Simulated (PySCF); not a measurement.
**Continuum solvent and chemical shifts**

Geometry:
```
atom   x (Å)   y (Å)   z (Å)
  C1   2.581  -0.599  -1.011
 Si2   1.396   0.823  -0.690
  C3   0.284   0.478   0.800
 Si4   1.259   0.383   2.409
 Si5  -0.835  -1.022   0.566
  C6  -1.897  -0.870  -0.981
 Si7  -2.959   0.680  -1.069
  H8   3.212  -0.380  -1.887
  H9   2.036  -1.535  -1.209
 H10   3.243  -0.769  -0.148
 H11   0.549   1.047  -1.906
 H12   2.166   2.083  -0.442
 H13  -0.380   1.360   0.901
 H14   2.099   1.608   2.589
 H15   2.165  -0.807   2.401
 H16   0.338   0.259   3.581
 H17  -1.731  -1.168   1.757
 H18   0.011  -2.256   0.483
 H19  -1.251  -0.906  -1.875
 H20  -2.559  -1.752  -1.030
 H21  -3.871   0.643  -2.253
 H22  -3.792   0.805   0.168
 H23  -2.102   1.901  -1.174
```

GIAO PBE0/pcSseg-1 in PySCF 2.14 on one PBE0-D3(BJ)/def2-SVP conformer, non-relativistic, equivalent nuclei averaged. Solvents enter as an IEF-PCM continuum (methanol with ε = 32.6, water with ε = 78.4) around the gas-phase geometry. Shifts are referred to TMS computed in the same medium.

Gas phase, δ in ppm: C1 -8.8, C6 -13.4, C3 -17.7, Si5 -35.6, Si2 -38.9, Si4 -65.3, Si7 -69.9, H18 4.38, H11 4.36, H12 4.29, H17 4.27, H14/H15/H16 4.04, H21/H22/H23 3.96, H8/H9/H10 0.23. Dipole moment 0.93 D.

(1) How does each δ change in the continuum?

(2) Which of the listed nuclei move most (in ppm), and what does the model miss?

## Answers

(1) 
| atoms | environment | Δδ, methanol | Δδ, water |
| --- | --- | --- | --- |
| C1 | methyl carbon bonded to Si | +0.3 | +0.3 |
| C6 | sp3 CH2 bonded to 2 Si | +0.5 | +0.5 |
| C3 | sp3 CH bonded to 3 Si | +1.0 | +1.0 |
| Si5 | silicon bonded to 2 C, 2 H | +0.9 | +0.9 |
| Si2 | silicon bonded to 2 C, 2 H | +1.0 | +1.0 |
| Si4 | silicon bonded to C, 3 H | +0.6 | +0.7 |
| Si7 | silicon bonded to C, 3 H | +0.9 | +0.9 |
| H18 | hydrogen on a silicon bonded to 2 C | -0.07 | -0.07 |
| H11 | hydrogen on a silicon bonded to 2 C | -0.05 | -0.05 |
| H12 | hydrogen on a silicon bonded to 2 C | -0.15 | -0.16 |
| H17 | hydrogen on a silicon bonded to 2 C | -0.14 | -0.14 |
| H14/H15/H16 | hydrogen on a silicon bonded to C | -0.08 | -0.09 |
| H21/H22/H23 | hydrogen on a silicon bonded to C | -0.08 | -0.09 |
| H8/H9/H10 | hydrogen on a methyl carbon bonded to Si | +0.05 | +0.05 |

Changes are relative to the gas phase. The dipole moment becomes 1.25 D in methanol, 1.26 D in water.

(2) C3 (sp3 CH bonded to 3 Si, +1.0 ppm) and Si5 (silicon bonded to 2 C, 2 H, +0.9 ppm) and Si2 (silicon bonded to 2 C, 2 H, +1.0 ppm) and Si7 (silicon bonded to C, 3 H, +0.9 ppm) in water. A continuum only polarises the solute; specific hydrogen bonds, the anisotropy of aromatic solvents and changes of geometry or conformer are outside it.

Time and hardware: 3 timed runs behind this (PBE0/pcSseg-1 NMR shielding; inputs of 23 atoms) took 89 to 96 s of wall time each, on one thread of Arm Neoverse N1. The hosts were shared with other jobs.
